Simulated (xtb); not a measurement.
C4CoO4, charge +1, triplet, at a GFN2-xTB geometry of the parent state (such geometries of metal compounds can be far from the true shape) (the multiplicity is a formal guess); GFN0-xTB run with xtb 6.7.1.

Here is a job for xtb.
```
$ xtb mol.xyz --gfn 0 --chrg 1 --uhf 2 --json

# file mol.xyz
9

Co    -0.00000000     0.00000000    -0.00000000
O      1.34380130     1.24503415    -2.27102784
C      0.86099741     0.75018521    -1.36126207
O     -0.10742565    -1.32367666     2.59804143
C     -0.01698677    -0.80387044     1.58449758
O     -0.43982013    -2.49503246    -1.44735991
C     -0.31409387    -1.50642719    -0.88834170
O     -0.79655552     2.57367497     1.12034632
C     -0.52991678     1.56011242     0.66510619
```

### Question
What does xtb print? Leave out banner, timings and long lists.

### Answer

```
   ID    Z sym.   atoms
    1   27 Co     1
    2    8 O      2, 4, 6, 8
    3    6 C      3, 5, 7, 9

           -------------------------------------------------
          |                Calculation Setup                |
           -------------------------------------------------

           -------------------------------------------------
          |                 G F N 0 - x T B                 |
           -------------------------------------------------

          ...................................................
          :                      SETUP                      :
          :.................................................:
          :  # basis functions                  42          :
          :  # atomic orbitals                  41          :
          :  # shells                           19          :
          :  # electrons                        48          :
          :  electronic temp.          300.0000000     K    :
          :  accuracy                    1.0000000          :
          :  -> integral cutoff          0.2500000E+02      :
          :  -> integral neglect         0.1000000E-07      :
          ...................................................

         :::::::::::::::::::::::::::::::::::::::::::::::::::::
         ::                     SUMMARY                     ::
         :::::::::::::::::::::::::::::::::::::::::::::::::::::
         :: total energy             -23.505694818192 Eh    ::
         :: gradient norm              0.053269735141 Eh/a0 ::
         :: HOMO-LUMO gap              2.206588549346 eV    ::
         ::.................................................::
         :: H0 energy                -25.015661010107 Eh    ::
         :: repulsion energy           0.288910658418 Eh    ::
         :: electrostat energy         1.273656802942 Eh    ::
         :: -> Gsolv                   0.000000000000 Eh    ::
         ::    -> Gsasa                0.000000000000 Eh    ::
         ::    -> Gshift               0.000000000000 Eh    ::
         :: dispersion energy         -0.003054593056 Eh    ::
         :: short-range corr.         -0.049546676390 Eh    ::
         :: add. restraining           0.000000000000 Eh    ::
         :: total charge               1.000000000000 e     ::
         :::::::::::::::::::::::::::::::::::::::::::::::::::::

           -------------------------------------------------
          |                Property Printout                |
           -------------------------------------------------

    * Orbital Energies and Occupations

         #    Occupation            Energy/Eh            Energy/eV
      -------------------------------------------------------------
         1        2.0000           -0.7068820             -19.2352
       ...           ...                  ...                  ...
        13        2.0000           -0.4971969             -13.5294
        14        2.0000           -0.4959819             -13.4964
        15        2.0000           -0.4959819             -13.4964
        16        2.0000           -0.4909527             -13.3595
        17        2.0000           -0.4727101             -12.8631
        18        2.0000           -0.4648887             -12.6503
        19        2.0000           -0.4592397             -12.4965
        20        2.0000           -0.4592397             -12.4965
        21        2.0000           -0.4119114             -11.2087
        22        1.9999           -0.3957643             -10.7693
        23        1.9999           -0.3957643             -10.7693
        24        1.0001           -0.3780981             -10.2886
        25        1.0000           -0.3241078              -8.8194 (HOMO)
        26                         -0.2430172              -6.6128 (LUMO)
        27                         -0.2430172              -6.6128
        28                         -0.2324541              -6.3254
        29                         -0.2240484              -6.0967
        30                         -0.2194472              -5.9715
        31                         -0.2194472              -5.9715
        32                         -0.2087156              -5.6794
        33                         -0.1393787              -3.7927
        34                          0.2588734               7.0443
        35                          0.3315556               9.0221
        36                          0.4982413              13.5578
       ...                                ...                  ...
        41                          1.3786699              37.5155
      -------------------------------------------------------------
                  HL-Gap            0.0810906 Eh            2.2066 eV
             Fermi-level            0.0000000 Eh            0.0000 eV

     #   Z          covCN         q      C6AA      α(0)
     1  27 Co       3.522     1.089   111.604    21.992
     2   8 O        0.856     0.007    14.971     5.192
     3   6 C        1.738    -0.029    32.650     9.233
     4   8 O        0.856     0.007    14.971     5.192
     5   6 C        1.738    -0.029    32.650     9.233
     6   8 O        0.856     0.007    14.971     5.192
     7   6 C        1.738    -0.029    32.650     9.233
     8   8 O        0.856     0.007    14.971     5.192
     9   6 C        1.738    -0.029    32.650     9.233

 Mol. C6AA /au·bohr⁶  :       2350.943265
 Mol. C8AA /au·bohr⁸  :      83429.946223
 Mol. α(0) /au        :         79.690950

Wiberg/Mayer (AO) data.
largest (>0.10) Wiberg bond orders for each atom

 ---------------------------------------------------------------------------
     #   Z sym  total        # sym  WBO       # sym  WBO       # sym  WBO
 ---------------------------------------------------------------------------
     1  27 Co   5.025 --     9 C    1.052     7 C    1.052     5 C    1.052
                             3 C    1.052     8 O    0.204     2 O    0.204
                             4 O    0.204     6 O    0.204
     2   8 O    2.646 --     3 C    2.331     1 Co   0.204
     3   6 C    3.604 --     2 O    2.331     1 Co   1.052
     4   8 O    2.646 --     5 C    2.331     1 Co   0.204
     5   6 C    3.604 --     4 O    2.331     1 Co   1.052
     6   8 O    2.646 --     7 C    2.331     1 Co   0.204
     7   6 C    3.604 --     6 O    2.331     1 Co   1.052
     8   8 O    2.646 --     9 C    2.331     1 Co   0.204
     9   6 C    3.604 --     8 O    2.331     1 Co   1.052
 ---------------------------------------------------------------------------

Topologies differ in total number of bonds
Writing topology from bond orders to xtbtopo.mol

 dipole moment from electron density (au)
     X       Y       Z
   0.0000  -0.0000  -0.0000  total (Debye):    0.000

           -------------------------------------------------
          | TOTAL ENERGY              -23.505694818192 Eh   |
          | GRADIENT NORM               0.053269735141 Eh/α |
          | HOMO-LUMO GAP               2.206588549346 eV   |
           -------------------------------------------------

normal termination of xtb
```
